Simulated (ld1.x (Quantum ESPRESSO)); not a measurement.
**Bk, TM: configuration errors across variants**

ld1.x (Quantum ESPRESSO) 7.5 input, shortened:

```
&input
   title='Bk', zed=97., rel=1, dft='PZ', iswitch=3,
   config='[Rn] 5f9 6d0 7s2 7p0'
 /
 &inputp
   pseudotype=2, tm=.true., lloc=3,
   nlcc=.true., rcore=1.35
 /
4
7S  1  0   2.00   0.00  2.45  2.45  0.0
7P  2  1   0.00   0.00  3.85  3.85  0.0
6D  3  2   0.00   0.00  2.60  2.60  0.0
5F  4  3   9.00   0.00  1.55  1.55  0.0
 &test
   configts(1)='5f9 6d0 7s2 7p0'
 /
```

All-electron excitation energies from the reference (eV): (1) 5f9 6d0 7s1 7p0 6.789; (2) 5f9 6d0 7s0 7p0 19.232; (3) 5f8 6d0 7s0 7p0 44.083; (4) 5f9 6d0 7s1.5 7p0 2.717; (5) 5f10 6d0 7s0 7p0 7.565; (6) 5f9 6d0.5 7s1.5 7p0 1.535; (7) 5f8 6d0 7s2 7p0 9.504; (8) 5f9 6d0 7s2 7p0 spin -3.055; (9) 5f9 6d0 7s1 7p0 spin 3.401.

Spin tests fill each open shell by Hund’s rule, majority spin first.

5 further variants failed, have other tests or another functional or relativity, and are left out.

A true bound ghost makes a file unfit for plane-wave use even where its test errors are small: the radial tests pick states by their node count and pass the ghost by.

Errors AE − PS in meV (a dash: test not solved or not reliable):

```csv
change,(1),(2),(3),(4),(5),(6),(7),(8),(9),bound ghosts
base,-13,-86,-993,-3.6,-325,-2.7,-422,+1456,+1445,"s, p, d"
wave 7p (bound): rc 3.85 bohr becomes 7p (bound): rc 2.96 bohr,-13,-86,-993,-3.6,-325,-2.7,-422,+1456,+1445,"s, p, d"
wave 5f (bound): rc 1.55 bohr becomes 5f (bound): rc 1.88 bohr,-13,-86,-1009,-3.7,-331,-2.6,-459,+1385,+1374,"s, p"
local potential the s channel,-11,-88,-1506,-3.0,-623,-2.7,-413,+1401,+1400,none
wave 6d (bound): rc 2.60 bohr becomes 6d (bound): rc 2.88 bohr,-13,-86,-993,-3.6,-325,-2.7,-422,+1456,+1445,"s, p, d"
```

(1) Give the same row for: core correction a·sin(br)/r model core inside 1.90 bohr.

Answers

(1) -13, -86, -980, -3.6, -318, -2.6, -410, +2650, +2637; bound ghosts: s, p, d.

Cost: 6 timed runs behind this took 3.1 to 3.3 s of wall time each (median 3.2 s), on one thread (processor not recorded).
